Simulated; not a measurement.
Reactions of `[OH][Ga]([Br])[O][SiH3]`.

Computed with an electronic-structure code on PBE0-D4/def2-TZVP structures; ΔE is electronic, products minus reactants. CCSD(T)/CBS adds triple-zeta CCSD(T) − MP2 to the extrapolated MP2 energy (def2 sets, frozen cores). Double bonds are as drawn, so ΔE can hold a change between cis and trans. For Br, Ga, Sc outer-core shells are correlated without core-valence functions, which leaves a few kJ/mol of doubt a bond. Scalar relativity is left out up to krypton. Each species was taken in one conformer, which may not be the lowest.

Order these by ΔE at CCSD(T)/CBS, lowest first. (An estimate is asked.)
A. `[OH][Ga]([Br])[O][SiH3]` + `OC[SiH2]Cl` → `[SiH3]OC[SiH2]Cl` + `[OH][Ga]([OH])[Br]`
B. `[OH][Ga]([Br])[O][SiH3]` + `[NH2][GaH][O][SiH3]` → `[SiH3][O][GaH][Br]` + `[NH2][GaH][O][SiH2]O`
C. `[OH][Ga]([Br])[O][SiH3]` + `CB(C)O` → `CB(O)[SiH3]` + `C[O][Ga]([OH])[Br]`
D. `[OH][Ga]([Br])[O][SiH3]` + `CSS` → `CSS[SiH3]` + `[OH][Ga]([OH])[Br]`
E. `[OH][Ga]([Br])[O][SiH3]` + `C/N=C(/C)Cl` → `C/C(Cl)=N\[SiH3]` + `C[O][Ga]([OH])[Br]`
F. `[OH][Ga]([Br])[O][SiH3]` + `N[SiH]([SiH3])Cl` → `[OH][Ga]([Cl])[Br]` + `N[SiH]([SiH3])O[SiH3]`
G. `[OH][Ga]([Br])[O][SiH3]` + `C[O][Sc]([Cl])[O][SiH3]` → `[SiH3][O][Sc]([Cl])[O][SiH3]` + `C[O][Ga]([OH])[Br]`
H. `[OH][Ga]([Br])[O][SiH3]` + `OBN[SiH3]` → `OBN([SiH3])[SiH3]` + `[OH][Ga]([OH])[Br]`

B (-68.1 kJ/mol), F (-51.1 kJ/mol), G (+0.1 kJ/mol), A (+11.8 kJ/mol), D (+39.6 kJ/mol), H (+49.9 kJ/mol), E (+109.5 kJ/mol), C (+229.7 kJ/mol).

Largest T1 diagnostic: 0.015, for `C[O][Sc]([Cl])[O][SiH3]`.

Wall-clock times of runs on species here (5 to 14 atoms): PBE0-D4/def2-TZVP relaxation (21 runs), 7 s to 2.7 min each on 2 to 4 threads, plus one NVIDIA H100 GPU for 5 of the runs; PBE0-D4/def2-TZVP vibrational analysis (17 runs), 27 s to 9.2 min each on 2 to 4 threads, plus one NVIDIA H100 GPU for 4 of the runs. They ran on various AMD EPYC, Arm Neoverse and Intel Xeon processors (where recorded). Some hosts and some GPUs were shared, so the times are rough. The program was a development build.
